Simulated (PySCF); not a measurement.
# ²⁹Si chemical shifts

PySCF calculation with σ from GIAO-PBE0/pcSseg-1 and GFN2-xTB geometry; relativity neglected, one conformer, no solvent, rapidly exchanging positions averaged.

Shieldings were converted by a linear fit to measured shifts: ²⁹Si: δ = 279.94 − 0.822σ (rms 8.9 ppm, 72 shifts, 25.8 ppm with the 6 outliers that the fit left out vs TMS, solution or neat liquid). Occasional misses reach two or three times the rms, and more in compound classes unlike the fitted ones.

(1) Give the ²⁹Si shifts of `CC[SiH2]O[Si@@H](N)[SiH2][SiH3]`, `CCN[SiH2][SiH2]N`, `CS[Si]1(/C=C/C#N)CC1`, `N#CC[Si@H](N)N[SiH3]`, `C=C[C@H]1O[SiH2][SiH2]OC1=O`.

(2) Order these by ²⁹Si shift, lowest first.
A. FC[Si]1(C(F)(F)F)CC1
B. FC(F)(F)[C@@]1(F)C[C@@H]1[SiH3]
C. F/C=C\C[Si@@H](F)C(F)F

Answers

(1) 
```csv
compound,environment,δ (ppm)
[CH3:1][CH2:2][SiH2:3][O:4][Si@@H:5]([NH2:6])[SiH2:7][SiH3:8],"Si5: silicon bonded to N, O, Si, H",-18.3
[CH3:1][CH2:2][SiH2:3][O:4][Si@@H:5]([NH2:6])[SiH2:7][SiH3:8],"Si3: silicon bonded to C, O, 2 H",-23.6
[CH3:1][CH2:2][SiH2:3][O:4][Si@@H:5]([NH2:6])[SiH2:7][SiH3:8],"Si8: silicon bonded to Si, 3 H",-105.4
[CH3:1][CH2:2][SiH2:3][O:4][Si@@H:5]([NH2:6])[SiH2:7][SiH3:8],"Si7: silicon bonded to 2 Si, 2 H",-118.7
[CH3:1][CH2:2][NH:3][SiH2:4][SiH2:5][NH2:6],"Si5: silicon bonded to N, Si, 2 H",-49.4
[CH3:1][CH2:2][NH:3][SiH2:4][SiH2:5][NH2:6],"Si4: silicon bonded to N, Si, 2 H",-52.0
CS[Si]1(/C=C/C#N)CC1,"silicon bonded to 3 C, S, in a 3-membered ring",-61.3
[N:1]#[C:2][CH2:3][Si@H:4]([NH2:5])[NH:6][SiH3:7],"Si4: silicon bonded to C, 2 N, H",-25.4
[N:1]#[C:2][CH2:3][Si@H:4]([NH2:5])[NH:6][SiH3:7],"Si7: silicon bonded to N, 3 H",-56.4
[CH2:1]=[CH:2][C@H:3]1[O:4][SiH2:5][SiH2:6][O:7][C:8]1=[O:9],"Si6: silicon bonded to O, Si, 2 H, in a 6-membered ring",-28.7
[CH2:1]=[CH:2][C@H:3]1[O:4][SiH2:5][SiH2:6][O:7][C:8]1=[O:9],"Si5: silicon bonded to O, Si, 2 H, in a 6-membered ring",-34.7
```

(2) A (-85.2 ppm, silicon bonded to 4 C, in a 3-membered ring), B (-63.6 ppm, silicon bonded to C, 3 H), C (2.3 ppm, silicon bonded to 2 C, F, H).

Run times: 8 timed runs behind this (PBE0/pcSseg-1 NMR shielding; inputs of 15 to 23 atoms) took 23 s to 3.4 min of wall time each (median 61 s), on one thread of various Arm Neoverse and Intel Xeon processors (where recorded). Some hosts were shared, so the times are rough.
